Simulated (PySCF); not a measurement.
Cartesian coordinates in Å; atom numbers follow the order of the lines, from 1:
```xyz
25

C    -3.970    0.202    0.237
C    -2.479    0.375    0.243
C    -1.901    1.649    0.186
C    -0.521    1.814    0.165
C     0.336    0.707    0.203
C     1.795    0.866    0.184
C     2.553    2.065    0.176
C     3.860    1.627    0.160
Cl    5.329    2.496    0.141
N     3.843    0.271    0.160
C     4.971   -0.623    0.152
N     2.598   -0.198    0.176
C    -0.237   -0.570    0.262
C    -1.617   -0.728    0.282
H    -4.261   -0.799    0.584
H    -4.380    0.333   -0.778
H    -4.464    0.944    0.883
H    -2.547    2.531    0.158
H    -0.105    2.824    0.119
H     2.216    3.097    0.183
H     5.586   -0.488    1.054
H     5.599   -0.453   -0.735
H     4.569   -1.641    0.130
H     0.424   -1.438    0.296
H    -2.041   -1.736    0.332
```

[PySCF: shieldings: GIAO PBE0/pcSseg-1; coordinates at the PBE0-D3(BJ)/def2-SVP level; averaged over atoms made equivalent by symmetry, fast rotation or ring inversion; no relativistic terms; a single conformation; no solvent]

Chemical shifts δ = σref − σ; 13C and 1H vs TMS; 35Cl vs HCl; 15N vs NH3, all at this level.

```csv
atoms,nucleus,count,Hirshfeld charge,δ (ppm)
C2,13C,1,0.01,?
C5,13C,1,-0.01,134.4
C1,13C,1,-0.11,23.1
N12,15N,1,-0.13,?
H21/H22/H23,1H,3,0.05,3.75
H19/H24,1H,2,0.04,?
H18/H25,1H,2,0.05,7.28
C11,13C,1,-0.06,37.6
C8,13C,1,0.03,135.7
Cl9,35Cl,1,0.00,165
C6,13C,1,0.02,152.1
N10,15N,1,0.04,222.0
C3/C14,13C,2,-0.06,134.3
C7,13C,1,-0.11,?
H15/H16/H17,1H,3,0.05,2.36
H20,1H,1,0.06,?
C4/C13,13C,2,-0.05,129.5
```

Estimate the values marked ?.

Results:


- C2: 142.2 ppm, substituted aromatic carbon
- C7: 106.1 ppm, aromatic CH
- H19/H24: 7.95 ppm, hydrogen on an aromatic CH; it sits in the deshielding region of the aromatic ring current
- H20: 6.62 ppm, hydrogen on an aromatic CH; aromatic region
- N12: 336.4 ppm, pyridine-type nitrogen of an azole

Carbons that carry Cl, above all several Cl atoms, come out too deshielded, partly because spin–orbit coupling is missing. Shifts are as computed. Against solution values, carbons near 30 ppm lie about +2 ppm off and those near 130 ppm about +5 ppm; carbons on Cl a further +5 ppm. Of 1211 compounds with measured shifts, 218 miss one by over three times the rms of a fit or turn the order of signals round; such compounds aren't used in these exercises. Experimental scales use liquid or dissolved standards, which lie at an offset from isolated NH3 (liquid NH3: subtract about 20 ppm). Unscaled 15N shifts of sp2 nitrogen come out 20 to 40 ppm too high even then.

Timing: the PBE0/pcSseg-1 NMR shielding run behind this (25 atoms in its input) needed 99 s of wall time on one thread of Arm Neoverse V1, with a peak memory of 1.5 GiB. The host was shared with other jobs, which can slow a run.
